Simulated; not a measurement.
Consider the ligand exchange at the In–C bond: `C[CH2][In]([F])[F]` + H₂Se → `[F][In]([F])[SeH]` + ethane.

Program: an electronic-structure code. Geometries: PBE0-D4/def2-TZVP. ΔE: electronic, gas phase. CCSD(T)/CBS is the MP2 limit (def2-TZVPP, def2-QZVPP) plus CCSD(T) − MP2 in def2-TZVPP, frozen cores. This one scheme is used for every species. Functionals use def2-TZVPP. B3LYP here is the variant with VWN-RPA as its local correlation; programs differ in this. Elements past krypton have def2 core potentials. For In, Se outer-core shells are correlated without core-valence functions, which leaves a few kJ/mol of doubt a bond. Scalar relativity is left out up to krypton. One conformer a species, not always the lowest.

| level | ΔE (kJ/mol) |
| --- | --- |
| PBE-D4 | -112.9 |
| PBE0-D4 | -118.5 |
| ωB97M-V | -115.5 |
| PBE-QIDH | -120.7 |
| revPBE | -115.3 |
| B3LYP | -118.5 |
| BHLYP | -125.2 |
| HF/def2-SVP | -133.9 |

Task: What does CCSD(T)/CBS give? (Estimate.)

Result: Computed: -114.8 kJ/mol. The listed levels differ from it by 1.9, -3.7, -0.7, -5.9, -0.5, -3.7, -10.4, -19.1 kJ/mol.

Task: What do rigid-rotor, harmonic-oscillator terms from PBE0-D4/def2-TZVP frequencies (298.15 K, 1 bar) make of the CCSD(T)/CBS value? (An estimate is asked.)

Result: Computed: ΔZPE = +11.5 kJ/mol, ΔH = -105.1 kJ/mol, ΔS = -18 J/(mol·K), ΔG = -99.7 kJ/mol. Modes under 50 cm⁻¹ make the entropy rough.

Largest T1 diagnostic among the species: 0.015.

From PBE to PBE0 (25 % exact exchange), in def2-TZVPP and without D4, ΔE moves by −5.5 kJ/mol. Leaving LDA and LC-ωPBE aside and taking each functional with its dispersion term where it has one, the values, not all of them listed here, spread over 13.2 kJ/mol, from BHLYP-D4 to BLYP-D4. LDA lies +6.9 kJ/mol from PBE without D4. At CCSD(T), def2-SVP lies −5.6 kJ/mol from the extrapolated value and def2-TZVPP +2.6 kJ/mol.

CCSD(T)/CBS has its own doubt, a few kJ/mol and more with outer-core shells, so smaller differences from it don't rank the levels.

Wall times of runs on species here (3 to 10 atoms): BLYP-D4/def2-TZVPP single point (4 runs), 0.5 to 2 s each; LC-wPBE/def2-TZVPP single point (3 runs), 0.72 to 2.6 s each; wB97M-V/def2-TZVPP single point (4 runs), 1.8 to 12 s each; PBE0-D4/def2-TZVP vibrational analysis (4 runs), 4.5 s to 2.6 min each. They ran on 2 to 4 threads of AMD EPYC 7R13 or Arm Neoverse V1 (where recorded). Some hosts were shared, and the program was a development build.
